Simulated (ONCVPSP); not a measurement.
nickel (Ni) ONCV: all-electron and pseudo phase curves

- Element: Ni
- Generator: ONCVPSP 4.0.1
- Type: optimised norm-conserving Vanderbilt (ONCV)
- Functional: PBE
- Relativity: scalar-relativistic
- Frozen core: [Ne]
- Valence charge: 18
- Reference configuration: 3s2 3p6 3d8 4s2
- Partial waves: 3s+4s: rc 1.15 bohr, ncon 5, nbas 9, qcut 8.2 1/bohr, 2 projectors; 3p: rc 0.80 bohr, ncon 3, nbas 7, qcut 8.6 1/bohr, 2 projectors, debl 2.2 Ha; 3d: rc 1.50 bohr, ncon 4, nbas 9, qcut 9.8 1/bohr, 2 projectors, debl 0.4 Ha
- Local potential: polynomial inside 0.60 bohr (lpopt 4, dvloc0 2.5 Ha)
- Core correction: Teter function, fcfact 5, rcfact 1.75

In the p channel the program set the typed energies aside and used -2.623, 0.250 Ha.

The phase is arctan(r·R′/R) of the radial function R(r), unwrapped; energies in Ha, scanned from -6 to 5 Ha. A pole is an energy at which the radial function vanishes at the test radius. The pseudo phase is shifted by a multiple of π to meet the all-electron one at the reference energy, and phase errors are pseudo minus all-electron; the curves can meet again beyond the range given. Levels narrower than the energy grid can be missing from the lists of poles.

```json
{"channel": "s", "radius (bohr)": "1.17", "reference energy (Ha)": "-0.21", "poles, all-electron": "-3.05", "poles, pseudo": "-3.05", "unbroken range about the reference energy with phases within 0.05 rad": "the whole range", "phase error 1 Ha above the reference energy (rad)": "-0.000"}
{"channel": "p", "radius (bohr)": "0.81", "reference energy (Ha)": "-2.62", "poles, all-electron": "3.95", "poles, pseudo": "3.95", "unbroken range about the reference energy with phases within 0.05 rad": "the whole range", "phase error 1 Ha above the reference energy (rad)": "+0.000"}
{"channel": "d", "radius (bohr)": "1.52", "reference energy (Ha)": "-0.33", "poles, all-electron": "0.15", "poles, pseudo": "0.15", "unbroken range about the reference energy with phases within 0.05 rad": "the whole range", "phase error 1 Ha above the reference energy (rad)": "-0.000"}
```

Phases in the p channel:

```
E (Ha)  all-electron  pseudo
 -5.96         0.081   0.081
 -5.40        -0.162  -0.162
 -4.84        -0.406  -0.406
 -4.28        -0.626  -0.626
 -3.72        -0.809  -0.809
 -3.16        -0.955  -0.955
 -2.60        -1.070  -1.070
 -2.04        -1.161  -1.161
 -1.48        -1.235  -1.235
 -0.92        -1.295  -1.295
 -0.36        -1.345  -1.345
  0.20        -1.388  -1.388
  0.76        -1.424  -1.424
  1.32        -1.456  -1.456
  1.88        -1.485  -1.485
  2.44        -1.511  -1.511
  3.00        -1.534  -1.534
  3.56        -1.556  -1.556
  4.12        -1.577  -1.577
  4.68        -1.597  -1.597
```

Run time: the ONCVPSP run behind this needed 4.7 s of wall time on one thread (processor not recorded).
